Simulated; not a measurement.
A set of 12 reactions (redistribution), with CCSD(T)/CBS values in kJ/mol:

```json
{"reaction": "`[Br][SnH3]` + `OB(F)C1=CO1` → `[SnH3][C]1=CO1` + `OB(F)Br`", "ΔE": "65.2"}
{"reaction": "`[SiH3][BH][GeH2][Cl]` + `[SiH3]O[SiH2]Br` → `[SiH3]BO[SiH3]` + `[Cl][GeH2][SiH2]Br`", "ΔE": "-27.3"}
{"reaction": "`[CH3][InH][Br]` + `O[SiH2][SiH2]O[SiH3]` → `[SiH3][O][InH][Br]` + `C[SiH2][SiH2]O`", "ΔE": "35.2"}
{"reaction": "`F/C=[CH]/[AlH2]` + `C[Se][GeH3]` → `C[Se][AlH2]` + `F/C=[CH]/[GeH3]`", "ΔE": "-37.8"}
{"reaction": "`[OH][AlH][SiH2][SeH]` + `C[Se]P` → `P[Se][SiH2][SeH]` + `[CH3][AlH][OH]`", "ΔE": "-107.0"}
{"reaction": "`OCBO[SiH3]` + `[SiH3][SiH3]` → `OCB[SiH3]` + `[SiH3]O[SiH3]`", "ΔE": "55.9"}
{"reaction": "`Cl[SiH](Cl)[GeH3]` + `[OH][Y]([Cl])[Cl]` → `O[SiH](Cl)[GeH3]` + `[Cl][Y]([Cl])[Cl]`", "ΔE": "-43.8"}
{"reaction": "`FC[SiH2][ZnH]` + `BCBC` → `BC[SiH2]CF` + `C[BH][ZnH]`", "ΔE": "55.8"}
{"reaction": "`N[CH2][GaH][OH]` + `[BH2][Zn][SiH3]` → `[BH2][GaH][OH]` + `N[CH2][Zn][SiH3]`", "ΔE": "4.3"}
{"reaction": "`CBNBN` + `CC1BC1` → `NBC1BC1` + `CBNC`", "ΔE": "75.9"}
{"reaction": "`FC[SiH2][ZnH]` + `B[SiH2]Cl` → `Cl[SiH2][ZnH]` + `B[SiH2]CF`", "ΔE": "6.1"}
{"reaction": "`CBNBN` + `CN[SiH3]` → `CNBN` + `CBN[SiH3]`", "ΔE": "-12.8"}
```

Isolated molecules relaxed with PBE0-D4/def2-TZVP; ΔE leaves out vibrations. CCSD(T)/CBS adds triple-zeta CCSD(T) − MP2 to the extrapolated MP2 energy (def2 sets, frozen cores). Double bonds are as drawn, so ΔE can hold a change between cis and trans. Functionals use def2-TZVPP. Elements past krypton have def2 core potentials. For Br, Ga, Ge, In, Se, Sn, Y outer-core shells are correlated without core-valence functions, which leaves a few kJ/mol of doubt a bond. Scalar relativity is left out up to krypton. One conformer a species, not always the lowest.

**Question.** Give the mean, mean absolute and largest difference (level minus CCSD(T)/CBS, kJ/mol) for: PBE-D4, ωB97X-V, ωB97M-V, PBE0, HF/def2-TZVPP, MP2/def2-TZVPP, SCS-MP2/def2-TZVPP, CCSD/def2-TZVPP, HF/def2-QZVPP, MP2/def2-QZVPP, SCS-MP2/def2-QZVPP, HF/CBS(def2), MP2/CBS(def2), CCSD/CBS(def2). (An estimate is asked.)

**Answer.** The program gave:
| level | mean | mean absolute | largest |
| --- | --- | --- | --- |
| PBE-D4 | 1.0 | 7.5 | -19.6 |
| ωB97X-V | 1.8 | 3.0 | 10.1 |
| ωB97M-V | 1.2 | 3.0 | 9.3 |
| PBE0 | 1.9 | 5.3 | 14.4 |
| HF/def2-TZVPP | 3.6 | 8.4 | 20.9 |
| MP2/def2-TZVPP | -0.2 | 2.2 | -6.7 |
| SCS-MP2/def2-TZVPP | 0.2 | 1.6 | 4.4 |
| CCSD/def2-TZVPP | 0.9 | 1.7 | 5.5 |
| HF/def2-QZVPP | 3.6 | 8.7 | 21.6 |
| MP2/def2-QZVPP | -0.2 | 2.7 | -10.1 |
| SCS-MP2/def2-QZVPP | 0.3 | 2.4 | -5.6 |
| HF/CBS(def2) | 3.6 | 8.7 | 21.7 |
| MP2/CBS(def2) | -0.1 | 3.1 | -12.4 |
| CCSD/CBS(def2) | 1.0 | 1.8 | 6.7 |

The largest T1 diagnostic in the set is 0.026, for `[SnH3][C]1=CO1` (customary mark 0.02).

CCSD(T)/CBS is a level of theory with its own doubt, and the functionals carry their triple-zeta basis error, so these figures describe this set and don't rank the functionals.

Wall times of runs on species here (4 to 13 atoms): PBE-D4/def2-TZVPP single point (46 runs), 0.85 to 16 s each on 2 to 4 threads; wB97X-V/def2-TZVPP single point (46 runs), 2.7 to 30 s each on 2 to 4 threads; wB97M-V/def2-TZVPP single point (46 runs), 3.9 to 41 s each on 2 to 4 threads; CCSD(T)/def2-QZVPP single point (2 runs), 15 s each on one NVIDIA H100 GPU, with 2 threads; PBE0-D4/def2-TZVP relaxation (46 runs), 6 s to 8.1 min each on 2 to 4 threads, plus one NVIDIA H100 GPU for one of the runs; PBE0-D4/def2-TZVP vibrational analysis (40 runs), 20 s to 7.7 min each on 2 to 4 threads, plus one NVIDIA H100 GPU for one of the runs. They ran on various AMD EPYC, Arm Neoverse and Intel Xeon processors (where recorded). Some hosts and some GPUs were shared, and the program was a development build.
